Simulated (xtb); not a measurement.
BO, charge +1, singlet, from a rough starting geometry (a state made from the parent by changing its charge); GFN2-xTB in xtb.

xtb was given this input:
```
$ xtb mol.xyz --gfn 2 --chrg 1 --opt vtight --json

# file mol.xyz
2

B      0.08758219    -0.03364220    -0.56388869
O     -0.07978550     0.06603174     0.50110020
```

It wrote (shortened):

```
   ID    Z sym.   atoms
    1    5 B      1
    2    8 O      2

           -------------------------------------------------
          |                Calculation Setup                |
           -------------------------------------------------

           -------------------------------------------------
          |                 G F N 2 - x T B                 |
           -------------------------------------------------

          ...................................................
          :                      SETUP                      :
          :.................................................:
          :  # basis functions                   8          :
          :  # atomic orbitals                   8          :
          :  # shells                            4          :
          :  # electrons                         8          :
          :  max. iterations                   250          :
          :  Hamiltonian                  GFN2-xTB          :
          :  restarted?                      false          :
          :  GBSA solvation                  false          :
          :  PC potential                    false          :
          :  electronic temp.          300.0000000     K    :
          :  accuracy                    1.0000000          :
          :  -> integral cutoff          0.2500000E+02      :
          :  -> integral neglect         0.1000000E-07      :
          :  -> SCF convergence          0.1000000E-05 Eh   :
          :  -> wf. convergence          0.1000000E-03 e    :
          :  Broyden damping             0.4000000          :
          :  net charge                          1          :
          :  unpaired electrons                  0          :
          ...................................................

 iter      E             dE          RMSdq      gap      omega  full diag
   1     -4.7156977 -0.471570E+01  0.164E+01    3.53       0.0  T
   2     -4.7160362 -0.338481E-03  0.842E+00    5.49       1.0  T
   3     -4.6909896  0.250466E-01  0.707E+00    3.44       1.0  T
   4     -4.7773360 -0.863464E-01  0.133E+00    4.36       1.0  T
   5     -4.7777020 -0.366049E-03  0.409E-01    4.30       1.0  T
   6     -4.7776330  0.690291E-04  0.205E-01    4.35       1.0  T
   7     -4.7777329 -0.999015E-04  0.370E-02    4.31       1.9  T
   8     -4.7777338 -0.884052E-06  0.303E-02    4.31       2.3  T
   9     -4.7777356 -0.186585E-05  0.697E-03    4.31      10.1  T
[...]
         :: total energy              -4.647120705748 Eh    ::
 * total energy  :    -4.6471207 Eh     change       -0.2370548E-11 Eh
 * total energy  :    -4.6568571 Eh     change       -0.9736400E-02 Eh
 * total energy  :    -4.6577383 Eh     change       -0.8812195E-03 Eh
 * total energy  :    -4.6577890 Eh     change       -0.5066276E-04 Eh
 * total energy  :    -4.6577893 Eh     change       -0.2706059E-06 Eh
 * total energy  :    -4.6577894 Eh     change       -0.1022320E-06 Eh
 * total energy  :    -4.6577894 Eh     change       -0.1110401E-10 Eh
   *** GEOMETRY OPTIMIZATION CONVERGED AFTER 7 ITERATIONS ***
         :: total energy              -4.657789361298 Eh    ::
[...]
         2        2.0000           -0.9773992             -26.5964
         3        2.0000           -0.9773992             -26.5964
         4        2.0000           -0.9708725             -26.4188 (HOMO)
         5                         -0.8267635             -22.4974 (LUMO)
         6                         -0.6250806             -17.0093
         7                         -0.6250806             -17.0093
         8                          0.4810976              13.0913
      -------------------------------------------------------------
                  HL-Gap            0.1441090 Eh            3.9214 eV
             Fermi-level           -0.8988180 Eh          -24.4581 eV

     #   Z          covCN         q      C6AA      α(0)
     1   5 B        0.789     0.771    38.152    12.997
     2   8 O        0.789     0.229    12.386     4.717

 Mol. C6AA /au·bohr⁶  :         90.196305
 Mol. C8AA /au·bohr⁸  :       2894.764329
 Mol. α(0) /au        :         17.714339

Wiberg/Mayer (AO) data.
largest (>0.10) Wiberg bond orders for each atom

 ---------------------------------------------------------------------------
     #   Z sym  total        # sym  WBO       # sym  WBO       # sym  WBO
 ---------------------------------------------------------------------------
     1   5 B    3.015 --     2 O    3.015
     2   8 O    3.015 --     1 B    3.015
 ---------------------------------------------------------------------------

Topologies differ in total number of bonds
Writing topology from bond orders to xtbtopo.mol

molecular dipole:
                 x           y           z       tot (Debye)
 q only:        0.098      -0.023      -0.636
   full:        0.244      -0.110      -1.564       4.032
molecular quadrupole (traceless):
                xx          xy          yy          xz          yz          zz
 q only:       -0.577      -0.021      -0.609      -0.282       0.135       1.186
  q+dip:       -1.950      -0.076      -2.060      -0.955       0.487       4.010
   full:       -1.473      -0.054      -1.560      -0.721       0.348       3.033

optimized geometry written to: xtbopt.xyz

           -------------------------------------------------
          | TOTAL ENERGY               -4.657789361298 Eh   |
          | GRADIENT NORM               0.000000903724 Eh/α |
          | HOMO-LUMO GAP               3.921406349556 eV   |
           -------------------------------------------------

normal termination of xtb
```
